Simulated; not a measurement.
Consider the adduct formation: `CB(Cl)Cl` + H₂O → `C[B-]([OH2+])(Cl)Cl`.

Calculated with an electronic-structure code (gas phase, PBE0-D4/def2-TZVP geometries, no zero-point term in ΔE). CBS: MP2 limit from def2 TZ/QZ plus the TZ coupled-cluster correction, frozen cores. This one scheme is used for every species. DFT in def2-TZVPP. One conformer a species, not always the lowest.

| level | ΔE (eV) |
| --- | --- |
| PBE0-D4 | -0.42 |
| PBE-QIDH | -0.42 |
| r2SCAN | -0.39 |
| PBE0 | -0.35 |
| CAM-B3LYP | -0.31 |
| LC-ωPBE | -0.37 |
| HF/def2-TZVPP | -0.02 |
| CCSD/def2-TZVPP | -0.31 |

Task: What does CCSD(T)/CBS give? (Estimate.)

Result: the program gave: -0.35 eV. The listed levels differ from it by -0.07, -0.07, -0.04, 0.00, 0.04, -0.02, 0.33, 0.04 eV.

Task: What do rigid-rotor, harmonic-oscillator terms from PBE0-D4/def2-TZVP frequencies (298.15 K, 1 bar) make of the CCSD(T)/CBS value? (Best estimate.)

Result: Computed: ΔZPE = +0.14 eV, ΔH = -0.26 eV, ΔS = -160 J/(mol·K), ΔG = +0.23 eV. Modes under 50 cm⁻¹ make the entropy rough.

Largest T1 diagnostic among the species: 0.011.

At CCSD(T), def2-SVP lies −0.15 eV from the extrapolated value and def2-TZVPP −0.00 eV. From BLYP to BHLYP (50 % exact exchange), in def2-TZVPP and without D4, ΔE moves by −0.17 eV. The D4 term adds −0.13 eV with B3LYP and −0.07 eV with PBE0; it sums over pairs of atoms, weighted by their polarisabilities, and B3LYP, whose exchange is more repulsive, gets the larger term.

B3LYP here is the variant with VWN-RPA as its local correlation; programs differ in this.

CCSD(T)/CBS has its own doubt, a few kJ/mol and more with outer-core shells, so smaller differences from it don't rank the levels.

Wall times of runs on species here (3 to 10 atoms): CCSD(T)/def2-SVP single point (3 runs), 0.15 to 8 s each on 2 to 4 threads; PBE0-D4/def2-TZVP vibrational analysis (3 runs), 0.8 to 65 s each on 2 to 4 threads, plus one NVIDIA H100 GPU for one of the runs. They ran on AMD EPYC 7R13 or Arm Neoverse V1 (where recorded). Some hosts and some GPUs were shared with other jobs. The program was a development build.
